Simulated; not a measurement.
`C=[CH][GeH2][Cl]` and `C=[CH][GeH2][OH]` differ in one atom or group.

PBE0-D4/def2-TZVP geometries, multiplicity 1. Each molecule was computed in one conformer, which needn't be the lowest.

Scalar relativity is left out up to krypton.

```json
{"property": "size of the dipole moment (PBE/def2-TZVPP) / D", "`C=[CH][GeH2][Cl]`": "2.12"}
{"property": "LUMO energy (PBE/def2-TZVPP) / eV", "`C=[CH][GeH2][Cl]`": "-1.60"}
{"property": "HOMO energy (B3LYP/def2-TZVPP) / eV", "`C=[CH][GeH2][Cl]`": "-7.99"}
{"property": "HOMO–LUMO gap (PBE/def2-TZVPP) / eV", "`C=[CH][GeH2][Cl]`": "5.47"}
{"property": "LUMO energy (B3LYP/def2-TZVPP) / eV", "`C=[CH][GeH2][Cl]`": "-0.81"}
{"property": "LUMO energy (PBE0/def2-TZVPP) / eV", "`C=[CH][GeH2][Cl]`": "-0.59"}
```

**Question.** Give the same properties after the change, and the shifts. (An estimate is asked.)

**Answer.** The program gave:
```csv
property,`C=[CH][GeH2][OH]`,shift
size of the dipole moment (PBE/def2-TZVPP) / D,1.59,-0.53
LUMO energy (PBE/def2-TZVPP) / eV,-1.41,0.19
HOMO energy (B3LYP/def2-TZVPP) / eV,-7.77,0.22
HOMO–LUMO gap (PBE/def2-TZVPP) / eV,5.32,-0.15
LUMO energy (B3LYP/def2-TZVPP) / eV,-0.64,0.17
LUMO energy (PBE0/def2-TZVPP) / eV,-0.41,0.18
```

With PBE0 the HOMO rises by 0.23 eV and the LUMO rises by 0.18 eV, so the gap narrows by about 0.05 eV. PBE moves the HOMO by 0.35 eV and ωB97M-V by 0.22 eV. Dipoles are sizes alone; their direction can turn.

B3LYP here is the variant with VWN-RPA as its local correlation; programs differ in this.

Positive LUMOs are unbound, so they and the gaps depend on the basis.

Wall-clock times of runs on species here (9 to 10 atoms): PBE0-D4/def2-TZVPP single point (2 runs), 1.4 to 2.3 s each; B97M-V/def2-TZVPP single point, 3.1 s; wB97M-V/def2-TZVPP single point (2 runs), 4.4 to 8.5 s each; PBE0-D4/def2-TZVP relaxation (2 runs), 21 to 30 s each; PBE0-D4/def2-TZVP vibrational analysis, 63 s. They ran on 4 threads of Arm Neoverse V2 or Intel Xeon Platinum 8488C. The hosts were shared with other jobs. The program was a development build.
